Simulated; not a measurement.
The numbers below are computed, except where a source is named.
Polarisability of the astatine ion At2+, [Hg] 6p3, at imaginary frequency. Code: a radial shooting solver on a logarithmic mesh with Libxc functionals. Model: non-relativistic Kohn-Sham, LDA (Slater exchange, Perdew-Wang correlation), spin-polarised, spherical densities, point nucleus; open shells are filled with parallel spins first (spin-orbit coupling, left out, can overturn this in heavy ions); relativity is left out, which matters for an element this heavy. Response by self-consistent Sternheimer equations with the Hartree and adiabatic LDA kernel.

| w (hartree) | alpha1(iw) (bohr^3) |
|---|---|
| 0.00266 | 17.97 |
| 0.0143 | 17.96 |
| 0.0360 | 17.89 |
| 0.0697 | 17.68 |
| 0.118 | 17.17 |
| 0.186 | 16.12 |
| 0.280 | 14.33 |
| 0.413 | 11.74 |
| 0.605 | 8.737 |
| 0.892 | 5.924 |
| 1.35 | 3.730 |
| 2.12 | 2.180 |
| 3.59 | 1.104 |
| 6.94 | 0.4209 |
| 17.5 | 0.1013 |

Static values: alpha1 = 17.97 bohr^3 (2.663 angstrom^3; uncoupled 31.66). C6 = 150.6, triple-dipole C9 = 1903 atomic units. One-pole (London) frequency 4 C6 / (3 alpha1^2) = 0.622 hartree, against 0.876 for minus the highest occupied eigenvalue. The dipole shielding factor is 0.977, as the force sum rule N/Z = 0.976 demands.

The calculation behind this needed 3.5 s on one thread (processor not recorded).
